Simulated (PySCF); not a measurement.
What settings do to a single point of Dy(Cp)3

The sound run of Dy(Cp)3 (singlet in the valence; each metal's 4f electrons, 9 of them, lie in its core potential, out of spins and levels) uses PySCF 2.14.0, RKS PBE0, Dy lcecp-1-SVP with ECP55, C def2-SVP, H def2-SVP; non-relativistic Hamiltonian with scalar-relativistic core potentials where named; density fitting; no spin-orbit coupling, grid (50, 194), threshold 1e-8 Eh and 55 cycles, at the relaxed geometry:

```xyz
31

Dy    0.0000    0.0000    0.0000
C     2.4572   -1.2131    0.0000
C     2.4252   -0.3842   -1.1435
C     2.4176    0.9668   -0.7056
C     2.4176    0.9668    0.7056
C     2.4252   -0.3842    1.1435
H     2.4916   -2.3010    0.0000
H     2.4634   -0.7213   -2.1807
H     2.4335    1.8458   -1.3496
H     2.4335    1.8458    1.3496
H     2.4634   -0.7213    2.1807
C    -0.1781    2.7345    0.0000
C    -0.8799    2.2924   -1.1435
C    -2.0461    1.6103   -0.7056
C    -2.0461    1.6103    0.7056
C    -0.8799    2.2924    1.1435
H     0.7469    3.3083    0.0000
H    -0.6071    2.4940   -2.1807
H    -2.8153    1.1846   -1.3496
H    -2.8153    1.1846    1.3496
H    -0.6071    2.4940    2.1807
C    -2.2791   -1.5215    0.0000
C    -1.5453   -1.9082   -1.1435
C    -0.3715   -2.5771   -0.7056
C    -0.3715   -2.5771    0.7056
C    -1.5453   -1.9082    1.1435
H    -3.2386   -1.0073    0.0000
H    -1.8563   -1.7728   -2.1807
H     0.3818   -3.0304   -1.3496
H     0.3818   -3.0304    1.3496
H    -1.8563   -1.7728    2.1807
```

There Dy1 has a Mulliken charge of 0.71 e and the dipole about the centre of mass is 0.00 D. Each run below changes one thing and starts from free metal ions and neutral atoms unless it says otherwise; with 55 cycles, smearing, a level shift and second-order steps follow where DIIS fails, and their cycles count. Energy shifts count from the sound run. On f atoms grids over 110 angular points are at least (60, 302).

```
                                                       change    outcome  cycles  energy shift (eV)  largest force component (eV/Å)  charge on Dy1 (e)  dipole about the centre of mass (D)
                                               grid (40, 110)  converged       9            -0.0140                            0.02               0.72                                 0.01
start from a density of up to 30 smeared cycles (not counted)  converged       7             0.0000                            0.01               0.71                                 0.00
                                       all coordinates × 1.05  converged       9               2.56                            1.71               0.85                                 0.00
             charge changed by +1, spin kept, limit 73 cycles    refused       –                  –                               –                  –                                    –
                                              threshold 1e-05  converged       6             0.0000                            0.01               0.71                                 0.00
```

Problem. How does the run with this change end: cycle limit 8?

Solution. outcome not converged, cycles 8.

Forces carry noise of the integration grid, about 0.01 to 0.03 eV/Å.

An lcecp potential fixes the number of 4f electrons, so in runs with it no electron can move into or out of that shell.

Cost: 7 of the runs behind this (PySCF; inputs of 31 atoms; 1 unconverged or failed) lasted 18 s to 4.8 min of wall time each (median 35 s), on 8 threads of Arm Neoverse V1. The hosts were shared, so the times are rough.
